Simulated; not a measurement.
Two isomers of C2H5NOSi: A = `NC1=C[SiH2]O1`, B = `O=C/N=C\[SiH3]`.

Program: an electronic-structure code. Geometries: PBE0-D4/def2-TZVP. ΔE: electronic, gas phase. CCSD(T)/CBS adds triple-zeta CCSD(T) − MP2 to the extrapolated MP2 energy (def2 sets, frozen cores). Functionals use def2-TZVPP. B3LYP here is the variant with VWN-RPA as its local correlation; programs differ in this. One conformer a species, not always the lowest.

Question: Which is lower in electronic energy at CCSD(T)/CBS, and by how much? (Best estimate.)

Answer: Computed: A, by 30.0 kcal/mol.

Question: Give E(B) − E(A) in kcal/mol with r2SCAN-D4, CCSD(T)/def2-TZVPP, MP2/def2-TZVPP, CCSD(T)/def2-SVP, B3LYP, ωB97M-V, HF/def2-TZVPP. (Best estimate.)

Answer: The calculation gave: r2SCAN-D4 31.3, CCSD(T)/def2-TZVPP 27.7, MP2/def2-TZVPP 32.6, CCSD(T)/def2-SVP 18.1, B3LYP 26.0, ωB97M-V 31.1, HF/def2-TZVPP 26.4. None reverses the order clearly.

Question: Does the order hold for the free energy at 298.15 K (harmonic terms from PBE0-D4)? (Best estimate.)

Answer: Computed: Yes: G(B) − G(A) = +25.3 kcal/mol, for one conformer each. Modes under 60 cm⁻¹, often nearly free rotors, make the harmonic entropy too high.

Largest T1 diagnostic: 0.017.

Leaving LDA and LC-ωPBE aside and taking each functional with its dispersion term where it has one, the values, not all of them listed here, spread over 14.5 kcal/mol, from BLYP-D4 to PBE-QIDH. LDA lies +9.7 kcal/mol from PBE without D4. From PBE to PBE0 (25 % exact exchange), in def2-TZVPP and without D4, E(B) − E(A) moves by +4.8 kcal/mol.

Wall times of runs on species here (10 atoms): BLYP-D4/def2-TZVPP single point (2 runs), 1.1 to 2.1 s each; r2SCAN-D4/def2-TZVPP single point (2 runs), 2 to 3.8 s each; wB97M-V/def2-TZVPP single point (2 runs), 4.5 to 8.5 s each; PBE0-D4/def2-TZVP vibrational analysis (2 runs), 70 s to 2.3 min each. They ran on 4 threads of virtual AMD Turin (where recorded). Some hosts were shared with other jobs. The program was a development build.
